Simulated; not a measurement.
The numbers below are computed, except where a source is named.
Species: Rg. Configuration: [Hg] 5f14 6p5 6d10 7s1 7p1 (a chosen configuration; the ground configuration is not known). Level of theory: scalar-relativistic Kohn-Sham, LDA (Slater exchange, Perdew-Wang correlation), spin-polarised, spherical densities, finite nucleus; open shells are filled with parallel spins first (spin-orbit coupling, left out, can overturn this in heavy ions); Fermi nuclear charge, rms radius 6.05 fm (estimated from 0.836 A^(1/3) + 0.57 fm) (a radial shooting solver on a logarithmic mesh with Libxc functionals).

Radial electron density D(r) = 4 pi r^2 rho(r):

r (bohr),D(r) (e/bohr),spin D(r)
0.000626,39.67,0.00165
0.0008759,56.38,0.00230
0.001216,77.36,0.00309
0.001688,102.6,0.00398
0.002362,130.9,0.00492
0.003279,156.2,0.00582
0.004588,172.5,0.00700
0.00637,172.4,0.00964
0.008842,157.9,0.0168
0.01237,146.0,0.0328
0.01718,163.9,0.0555
0.02384,210.0,0.0656
0.03337,231.0,0.0337
0.04632,196.4,-0.00196
0.0643,191.0,0.0623
0.08998,230.7,0.108
0.1249,184.9,-0.00606
0.1748,162.3,0.156
0.2426,170.0,0.0990
0.3368,88.94,0.150
0.4713,73.78,0.339
0.6543,58.39,0.0748
0.9083,30.18,1.12
1.271,16.80,1.10
1.764,8.338,0.791
2.449,3.234,0.746
3.427,0.9387,0.473
4.758,0.2541,0.208
6.658,0.05974,0.0581
9.242,0.008085,0.00807
12.83,0.0004048,0.000405

D(r) has 5 maxima, at r = 0.00538, 0.0315, 0.0914, 0.215, 0.498 bohr, and minima at 0.0125, 0.0561, 0.156, 0.411 bohr, inside which lie 1.78, 10.53, 30.22, 62.73 electrons.

The run behind this took 0.52 s (wall time) on one thread of Arm Neoverse N1. The host was shared with other jobs, which can slow a run.
